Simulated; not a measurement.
`[NH2][In]([NH2])[Br]` + `C[N](C)[AlH][F]` → `C[N](C)[In]([NH2])[NH2]` + `[F][AlH][Br]`  (redistribution)

Program: an electronic-structure code. Geometries: PBE0-D4/def2-TZVP. ΔE: electronic, gas phase. CCSD(T)/CBS adds triple-zeta CCSD(T) − MP2 to the extrapolated MP2 energy (def2 sets, frozen cores). DFT in def2-TZVPP. HSE06 is defined as in plane-wave codes. def2 core potentials past Kr. For Br, In outer-core shells are correlated without core-valence functions, which leaves a few kJ/mol of doubt a bond. Scalar relativity is left out up to krypton. One conformer a species, not always the lowest.

Q: Is it downhill or uphill in electronic energy at CCSD(T)/CBS, and by how much? (An estimate is asked.)

A: Computed: Uphill: ΔE = +16.7 kcal/mol.

Q: What do these levels give: B97M-V, revPBE, BLYP, r2SCAN0, HSE06, HF/def2-QZVPP? (Estimate.)

A: The calculation gave: B97M-V 20.2, revPBE 18.8, BLYP 20.0, r2SCAN0 20.0, HSE06 19.5, HF/def2-QZVPP 21.6 kcal/mol.

Q: What do rigid-rotor, harmonic-oscillator terms from PBE0-D4/def2-TZVP frequencies (298.15 K, 1 bar) make of the CCSD(T)/CBS value? (An estimate is asked.)

A: the program gave: ΔZPE = -1.0 kcal/mol, ΔH = +16.1 kcal/mol, ΔS = 11 J/(mol·K), ΔG = +15.3 kcal/mol.

Largest T1 diagnostic among the species: 0.014.

From BLYP to BHLYP (50 % exact exchange), in def2-TZVPP and without D4, ΔE moves by +1.0 kcal/mol. In def2-TZVPP, CCSD(T) changes the Hartree–Fock value by −4.5 kcal/mol (the triples alone add −0.5 kcal/mol) and MP2 changes it by −4.8 kcal/mol.

Wall-clock times of runs on species here (4 to 16 atoms): PBE0-D4/def2-TZVPP single point (4 runs), 0.6 to 8 s each on 2 to 4 threads, plus one NVIDIA H100 GPU for one of the runs; PBE0-D4/def2-TZVP vibrational analysis (4 runs), 14 s to 2.5 min each on 2 to 4 threads, plus one NVIDIA H100 GPU for one of the runs. They ran on AMD EPYC 7R13 or Arm Neoverse V2 (where recorded). Some hosts and some GPUs were shared, so the times are rough. The program was a development build.
